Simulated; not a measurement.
Minus the highest occupied eigenvalue as an estimate of the ionisation energy, Cu to Cu19+. The LB94 potential has the -1/r tail that LDA and GGA lack but no energy functional. Calculated with a radial shooting solver on a logarithmic mesh with Libxc functionals: scalar-relativistic Kohn-Sham, LB94 model potential, spin-polarised, spherical densities, finite nucleus; open shells are filled with parallel spins first; Fermi nuclear charge, rms radius 3.8823 fm.

| species | configuration | HOMO | -e(HOMO) (eV) | <r> (bohr) | IE, NIST (eV) | kind |
|---|---|---|---|---|---|---|
| Cu | [Ar] 3d10 4s1 | 4s up | 9.082 | 2.71 | 7.726 | exp. |
| Cu+ | [Ar] 3d10 | 3d | 21.667 | 0.986 | 20.292 | exp. |
| Cu2+ | [Ar] 3d9 | 3d down | 38.825 | 0.911 | 36.84 | exp. |
| Cu3+ | [Ar] 3d8 | 3d down | 58.739 | 0.853 | 57.38 | semi-emp. |
| Cu4+ | [Ar] 3d7 | 3d down | 81.019 | 0.806 | 80 | semi-emp. |
| Cu5+ | [Ar] 3d6 | 3d down | 105.40 | 0.766 | 103 | semi-emp. |
| Cu6+ | [Ar] 3d5 | 3d up | 137.07 | 0.724 | 139 | semi-emp. |
| Cu7+ | [Ar] 3d4 | 3d up | 165.99 | 0.695 | 166 | theory |
| Cu8+ | [Ar] 3d3 | 3d up | 196.66 | 0.669 | 198 | theory |
| Cu9+ | [Ar] 3d2 | 3d up | 229.01 | 0.645 | 232.2 | semi-emp. |
| Cu10+ | [Ar] 3d1 | 3d up | 262.95 | 0.623 | 265.3 | exp. |
| Cu11+ | [Ar] | 3p | 365.63 | 0.640 | 367 | semi-emp. |
| Cu12+ | [Ne] 3s2 3p5 | 3p down | 400.26 | 0.628 | 401.0 | semi-emp. |
| Cu13+ | [Ne] 3s2 3p4 | 3p down | 435.72 | 0.616 | 436 | semi-emp. |
| Cu14+ | [Ne] 3s2 3p3 | 3p up | 477.45 | 0.607 | 483 | semi-emp. |
| Cu15+ | [Ne] 3s2 3p2 | 3p up | 514.92 | 0.597 | 519 | semi-emp. |
| Cu16+ | [Ne] 3s2 3p1 | 3p up | 553.14 | 0.586 | 553 | semi-emp. |
| Cu17+ | [Ne] 3s2 | 3s | 634.45 | 0.587 | 633 | semi-emp. |
| Cu18+ | [Ne] 3s1 | 3s up | 675.29 | 0.580 | 670.61 | semi-emp. |
| Cu19+ | [Ne] | 2p | 1680.1 | 0.202 | 1691 | semi-emp. |

Reference values: NIST Atomic Spectra Database (exp. = measured, semi-emp. = semi-empirical, theory = theoretical value adopted there). Open shells are spherical and high-spin; term and fine-structure splittings are not resolved.

Cost: 20 timed runs behind this needed 0.1 to 5.5 s of wall time each (median 0.16 s), on one thread (processor not recorded).
